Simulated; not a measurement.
Reaction (silylene formation by 1,1-elimination): `[SiH3]SC[SiH2]Cl` → `CS[SiH3]` + `[SiH]Cl`

Program: an electronic-structure code. Geometries: PBE0-D4/def2-TZVP. ΔE: electronic, gas phase. CCSD(T)/CBS adds triple-zeta CCSD(T) − MP2 to the extrapolated MP2 energy (def2 sets, frozen cores). This one scheme is used for every species. Functionals use def2-TZVPP. One conformer a species, not always the lowest.

`[SiH3]SC[SiH2]Cl`:

Z-matrix (Å, degrees):
```
Si
S 1 2.136
H 1 1.484 2 104.7
H 1 1.487 2 108.4 3 -118.3
H 1 1.482 2 114.4 3 119.3
C 2 1.824 1 103.0 3 154.3
Si 6 1.869 2 113.4 1 88.5
H 6 1.095 2 105.6 1 -152.7
H 6 1.093 2 110.5 1 -37.5
Cl 7 2.056 6 109.5 2 -70.5
H 7 1.480 6 110.6 2 48.7
H 7 1.485 6 110.4 2 171.6
```

`CS[SiH3]`:

Z-matrix (Å, degrees):
```
C
S 1 1.816
H 1 1.090 2 106.8
H 1 1.090 2 111.1 3 118.6
H 1 1.090 2 111.1 3 -118.6
Si 2 2.124 1 99.1 3 -180.0
H 6 1.483 2 106.4 1 179.9
H 6 1.488 2 111.1 1 60.0
H 6 1.488 2 111.1 1 -60.2
```

`[SiH]Cl`:

Z-matrix (Å, degrees):
```
Si
Cl 1 2.077
H 1 1.529 2 94.7
```

```tsv
species	r2SCAN energy (Eh)
`[SiH3]SC[SiH2]Cl`	-1479.68648
`CS[SiH3]`	-729.36969
`[SiH]Cl`	-750.24004
```

Question: Work out ΔE.

Answer: ΔE = (-729.36969) + (-750.24004) − (-1479.68648) = 0.07675 Eh = +201.5 kJ/mol. CCSD(T)/CBS gives +194.2 kJ/mol.

Largest T1 diagnostic among the species: 0.013.

The D4 term adds +23.7 kJ/mol with B3LYP and +13.2 kJ/mol with PBE0; it sums over pairs of atoms, weighted by their polarisabilities, and B3LYP, whose exchange is more repulsive, gets the larger term. From PBE to PBE0 (25 % exact exchange), in def2-TZVPP and without D4, ΔE moves by +14.2 kJ/mol.

B3LYP here is the variant with VWN-RPA as its local correlation; programs differ in this.

Wall-clock times of runs on species here (3 to 12 atoms): PBE0-D4/def2-TZVPP single point (3 runs), 0.91 to 6 s each; PBE0-D4/def2-TZVP relaxation (3 runs), 5.5 to 73 s each; CCSD(T)/def2-TZVPP single point (3 runs), 2.2 s to 3.3 min each; PBE0-D4/def2-TZVP vibrational analysis (2 runs), 11 to 39 s each. They ran on 2 to 4 threads of Arm Neoverse V2 or Intel Xeon Platinum 8375C (where recorded). Some hosts were shared with other jobs. The program was a development build.
